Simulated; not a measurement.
Gas-phase electronic energies from the program, PBE0-D4/def2-TZVP geometries. CCSD(T)/CBS is the MP2 limit (def2-TZVPP, def2-QZVPP) plus CCSD(T) − MP2 in def2-TZVPP, frozen cores. This one scheme is used for every species. Functionals use def2-TZVPP. B3LYP here is the variant with VWN-RPA as its local correlation; programs differ in this. Each species was taken in one conformer, which may not be the lowest.

`CCB(C)O` + `CB(N)O` → `CNB(C)O` + `CCBO`  (substitution at a C–B bond)

| level | ΔE (kJ/mol) | difference from CCSD(T)/CBS |
| --- | --- | --- |
| PBE-D4 | 92.2 | -1.9 |
| r2SCAN-D4 | 98.4 | 4.3 |
| PBE0-D4 | 94.2 | 0.1 |
| B3LYP-D4 | 90.2 | -3.9 |
| ωB97X-V | 91.5 | -2.6 |
| ωB97M-V | 95.7 | 1.6 |
| B2PLYP | 91.1 | -3.0 |
| PBE | 91.3 | -2.8 |
| r2SCAN | 98.2 | 4.1 |
| PBE0 | 93.5 | -0.6 |
| B3LYP | 88.9 | -5.2 |
| HF/def2-TZVPP | 85.9 | -8.2 |
| MP2/def2-TZVPP | 95.9 | 1.8 |
| SCS-MP2/def2-TZVPP | 90.2 | -3.9 |
| CCSD/def2-TZVPP | 92.3 | -1.8 |
| CCSD(T)/def2-TZVPP | 92.4 | -1.7 |
| HF/def2-QZVPP | 85.6 | -8.5 |
| MP2/def2-QZVPP | 96.7 | 2.6 |
| SCS-MP2/def2-QZVPP | 91.2 | -2.9 |
| HF/CBS(def2) | 85.5 | -8.6 |
| MP2/CBS(def2) | 97.6 | 3.5 |
| CCSD/CBS(def2) | 94.0 | -0.1 |
| CCSD(T)/CBS | 94.1 | 0 |

Largest T1 diagnostic among the species: 0.011.

In def2-TZVPP, CCSD(T) changes the Hartree–Fock value by +6.5 kJ/mol (the triples alone add +0.1 kJ/mol) and MP2 changes it by +9.9 kJ/mol.

CCSD(T)/CBS has its own doubt, a few kJ/mol and more with outer-core shells, so smaller differences from it don't rank the levels.

Wall times of runs on species here (10 to 14 atoms): PBE-D4/def2-TZVPP single point (4 runs), 2 to 6.5 s each; wB97X-V/def2-TZVPP single point (4 runs), 7 to 15 s each; MP2/def2-QZVPP single point (3 runs), 28 to 40 s each; PBE0-D4/def2-TZVP vibrational analysis (3 runs), 2.7 to 4 min each. They ran on 2 to 4 threads of Arm Neoverse V2 or Intel Xeon Platinum 8375C (where recorded). Some hosts were shared, so the times are rough. The program was a development build.
